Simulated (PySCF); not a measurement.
CHNO. Atoms are numbered in the order given.

```xyz
4

N     -0.1225    -1.1550     0.0000
C      0.0194     0.0448     0.0000
O      0.0148     1.2056     0.0000
H      0.6225    -1.8285     0.0000
```

Geometry: PBE0-D3(BJ)/def2-TZVP.

Calculation: PBE/def2-TZVPD (PySCF).

Mulliken values depend strongly on the basis, most of all with diffuse functions as here. ESP charges are fitted to the potential on shells at 1.4 to 2.0 van der Waals radii. Atomic charges (e):

```csv
atom,ESP fit,IAO,Mulliken,meta-Löwdin
N1,-0.56,…,-0.22,-0.43
C2,0.52,…,0.24,0.46
O3,-0.30,…,-0.24,-0.31
H4,0.34,…,0.22,0.28
```

### Question
Fill in the missing entries. (The exact figures need the calculation; the answer reports its results.)

### Answer

- N1, IAO: -0.49
- C2, IAO: 0.50
- O3, IAO: -0.33
- H4, IAO: 0.32
